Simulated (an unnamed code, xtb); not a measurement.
## Two structures of CH2BClSi

Structure X is a singlet given by its coordinates and structure Y is `Cl[Si]1=CB1`, a singlet. Both are isolated molecules in the gas phase, relaxed with PBE0-D3(BJ)/def2-SVP.

X (Å):

```xyz
6

C    -1.3560    0.1762   -0.8163
B    -1.1889    0.4007    0.6363
Cl   -1.9911    2.0118    1.1915
Si   -1.7614    1.7997   -1.3411
H    -0.9987   -0.6949   -1.3702
H    -0.6136   -0.1700    1.5251
```

Close contacts (Å): C1–B2 1.48, C1–Si4 1.75, B2–Cl3 1.88, B2–Si4 2.49, Cl3–Si4 2.55, C1–H5 1.09, B2–H6 1.20.

Y (Å):

```xyz
6

C    -1.3107   -0.2083    0.2292
B    -0.3380    0.9203    0.4403
Cl   -3.5514    1.5863   -1.7369
Si   -1.8976    1.1904   -0.5985
H    -1.3407   -1.2496    0.5616
H     0.6894    1.2784    0.9439
```

Estimate E(Y) − E(X) at the level CCSD(T)/def2-TZVP.

Calculated at CCSD(T)/def2-TZVP: E(Y) − E(X) = +38.3 kJ/mol, so structure X lies lower.

How the difference moves with the method:

```tsv
level	geometry	E(Y) − E(X) (kJ/mol)	departure from the last row (kJ/mol)	job, with rough time for the two
PBE0-D3(BJ)/def2-SVP	PBE0-D3(BJ)/def2-SVP	+45.6	+7.3	optimisation, 58 s
HF/def2-TZVP	PBE0-D3(BJ)/def2-SVP	+48.9	+10.6	part of the CCSD(T) run
MP2/def2-TZVP	PBE0-D3(BJ)/def2-SVP	+33.2	−5.1	part of the CCSD(T) run
CCSD(T)/def2-TZVP	PBE0-D3(BJ)/def2-SVP	+38.3		single point, 45 s
```

The levels shown agree on the order. The largest departure from CCSD(T)/def2-TZVP is that of HF/def2-TZVP, 10.6 kJ/mol. Levels run at GFN2-xTB geometries aren't shown.

With harmonic frequencies from PBE0-D3(BJ)/def2-SVP (ideal gas, rigid rotor, one conformer each, 298.15 K, 1 atm): on the last row, ΔE + ΔZPE = +38.4, ΔH = +38.1, ΔG = +39.5 kJ/mol.

The correlated steps freeze 12 core orbitals. Mirror images aren't counted in ΔG. Codes used: unnamed code; the last row on 1 thread of Arm Neoverse V2 on a shared host.
